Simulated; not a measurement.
PBE against PBE0 for [Ta(O)F2]+. Each level is taken at its own relaxed geometries (where no basis is named, def2-TZVP with def2 ECPs; DFT functionals carry a dispersion term only where D3 is named).

The structure compared is the lowest at PBE0 among those that both levels reach and that pass the checks made (modes over 15 cm⁻¹, clear bonding, no singlet with degenerate open orbitals and, where defined, T1 under 0.022 for singlets or 0.03 for open shells and <S²> within 0.1 of the pure value). Its geometry at PBE0:

```xyz
4

Ta     0.1954     0.4435     0.1691
O      1.3985    -0.5997    -0.3456
F     -0.7012    -0.4827     1.4484
F     -0.8927     0.6389    -1.2718
```
Charge +1, spin multiplicity 1.

```csv
quantity,PBE,r2SCAN,B3LYP (VWN5),PBE0,PBE − PBE0
triplet above singlet (kcal/mol),64.7,57.4,55.3,56.4,+8.2
mean F–Ta bond of the singlet (Å),1.831,1.821,1.828,1.816,+0.015
mean O–Ta bond of the singlet (Å),1.696,1.685,1.686,1.674,+0.023
highest mode of the singlet (cm⁻¹),1029,1066,1064,1094,-65
harmonic zero-point energy of the singlet (kcal/mol),4.59,4.73,4.67,4.78,-0.19
```

Energy differences are electronic, without zero-point terms. Open shells are unrestricted. Singlets are unrestricted at PBE, r2SCAN, B3LYP (VWN5), PBE0. Only some starts were tried; other isomers or loose complexes may lie lower. Modes are matched by rank, not by symmetry. The multiplicity alone is fixed; the levels may sit in different spatial states. 

PBE0 is itself an approximate functional, so these are differences between two approximations. Differences are taken before rounding.
Like structures have the same bonds, angles within 12° and torsions within 30°; open shells and d-metal species must also agree within 0.045 Å and 12 % in the top mode, and such a diatomic may not be both longer by over 0.015 Å and stiffer by over 3 % at one level, to screen out the grossest mismatches of electronic state.
Spin–orbit coupling is left out, which matters for heavy atoms.
Bonds are judged by distance (1.2 times the sum of covalent radii, 1.32 for bridging hydrogen, 1.5 where pieces are held stiffly; atoms across a flat four-ring of two O, N, S or halogen bridges, and doubly bridged s-block atoms, are not joined).
